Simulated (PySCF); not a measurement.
## What settings do to a single point of Lr2N2

The sound run of Lr2N2 (singlet) uses PySCF 2.14.0, RKS PBE0, Lr Stuttgart RSC 1997 with ECP60, N def2-SVP; non-relativistic Hamiltonian with scalar-relativistic core potentials where named; density fitting; no spin-orbit coupling, grid (50, 194), threshold 1e-8 Eh and 55 cycles, at the relaxed geometry:

```xyz
4

Lr    0.0000    0.0000    1.4699
Lr    0.0000    0.0000   -1.4699
N     1.3763    0.0000    0.0000
N    -1.3763    0.0000    0.0000
```

There Lr1 has a Mulliken charge of 0.57 e and the dipole about the centre of mass is 0.00 D. Each run below changes one thing and starts from free metal ions and neutral atoms unless it says otherwise; with 55 cycles, smearing, a level shift and second-order steps follow where DIIS fails, and their cycles count. Energy shifts count from the sound run. On f atoms grids over 110 angular points are at least (60, 302).

```json
{"change": "spin (2S) set to 3, limit 64 cycles", "outcome": "refused", "cycles": "–", "energy shift (eV)": "–", "largest force component (eV/Å)": "–", "charge on Lr1 (e)": "–", "dipole about the centre of mass (D)": "–"}
{"change": "start from a density of up to 30 smeared cycles (not counted)", "outcome": "converged", "cycles": "9", "energy shift (eV)": "0.0000", "largest force component (eV/Å)": "0.00", "charge on Lr1 (e)": "0.57", "dipole about the centre of mass (D)": "0.00"}
{"change": "threshold 0.001", "outcome": "converged", "cycles": "9", "energy shift (eV)": "0.0005", "largest force component (eV/Å)": "0.01", "charge on Lr1 (e)": "0.58", "dipole about the centre of mass (D)": "0.00"}
{"change": "all coordinates × 1.12", "outcome": "converged", "cycles": "14", "energy shift (eV)": "1.87", "largest force component (eV/Å)": "5.65", "charge on Lr1 (e)": "0.58", "dipole about the centre of mass (D)": "0.00"}
```

(1) How does the run with this change end: cycle limit 8?

Forces carry noise of the integration grid, about 0.01 to 0.03 eV/Å.

## Answers

(1) outcome not converged, cycles 8.

Run times: 6 of the runs behind this (PySCF; inputs of 4 atoms; 1 unconverged or failed) lasted 3.9 to 62 s of wall time each (median 14 s), on 4 threads of AMD EPYC 9R45 (Zen 5). The hosts were shared with other jobs.
